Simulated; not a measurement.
Reactions of C$_{6}$H$_{12}$BNSi$_{2}$, SMILES `BN([SiH2][SiH3])c1ccccc1`.

Gas-phase electronic energies from the program, PBE0-D4/def2-TZVP geometries. CCSD(T)/CBS adds triple-zeta CCSD(T) − MP2 to the extrapolated MP2 energy (def2 sets, frozen cores). This one scheme is used for every species, atoms too. For atomizations the MP2-based limit and the directly extrapolated one differ by several kJ/mol either way, and by 10 to 25 for some Ge, Se and Sn compounds, so smaller differences from it don't rank the levels. DFT in def2-TZVPP. No spin–orbit coupling; open shells (•) take unrestricted orbitals. Spin–orbit coupling would lower the free atoms: a little for B, C, Si. Each species was taken in one conformer, which may not be the lowest.

```
                                                                                   reaction  ωB97X-V (eV)  CCSD(T)/CBS(def2) (eV)
                                `BN([SiH2][SiH3])c1ccccc1` → B• + 6 C• + 12 H• + N• + 2 Si•         94.62                   94.02
`BN([SiH2][SiH3])c1ccccc1` + `OC(O)[SiH2]Cl` → `OC(O)[SiH2][SiH3]` + `BN([SiH2]Cl)c1ccccc1`         -0.11                   -0.11
                      `BN([SiH2][SiH3])c1ccccc1` + `N=O` → `O=Nc1ccccc1` + `BN[SiH2][SiH3]`         -0.51                   -0.46
                      `BN([SiH2][SiH3])c1ccccc1` + `CCO` → `CCOc1ccccc1` + `BN[SiH2][SiH3]`         -0.09                   -0.01
                           `BN([SiH2][SiH3])c1ccccc1` + HCl → `BN([SiH2]Cl)c1ccccc1` + SiH₄         -1.11                   -1.10
```

Largest T1 diagnostic: 0.015, for `N=O`.

Wall times of runs on species here (2 to 22 atoms): PBE0-D4/def2-TZVPP single point (11 runs), 0.2 to 7 s each on 2 to 4 threads, plus one NVIDIA H100 GPU for 4 of the runs; PBE0-D4/def2-TZVP vibrational analysis (7 runs), 1.5 s to 2.9 min each on 2 to 4 threads, plus one NVIDIA H100 GPU for one of the runs. They ran on various AMD EPYC and Arm Neoverse processors (where recorded). Some hosts and some GPUs were shared with other jobs. The program was a development build.
